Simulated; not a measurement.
All-electron atom: the curium ion Cm72+ in [Ar] 3d6. Method: Dirac Kohn-Sham, PBE, spin-unpolarised, spherical densities, finite nucleus; open shells fill j = l - 1/2 first; Fermi nuclear charge, rms radius 5.8153 fm; computed with a radial shooting solver on a logarithmic mesh with Libxc functionals.

Normalised radial functions P(r) = r R(r) (large component), r in bohr:

r           3d3/2
0.0005785  0.0001
0.000803   0.0003
0.001106   0.0005
0.001535   0.0010
0.002114   0.0020
0.002935   0.0041
0.004042   0.0085
0.005566   0.0178
0.007726   0.0383
0.01064    0.0806
0.01477    0.1703
0.02034    0.3426
0.02824    0.6665
0.03889    1.1839
0.05355    1.8923
0.07434    2.6287
0.1024     2.9577
0.1421     2.5107
0.1957     1.4634
0.2717     0.4922
0.3741     0.0823

3d3/2: eigenvalue -9161.1 eV, 0 radial nodes, <r> = 0.121 bohr, 90 % of the charge inside 0.186 bohr.

Cost: the run behind this took 0.06 s (wall time) on one thread (processor not recorded).
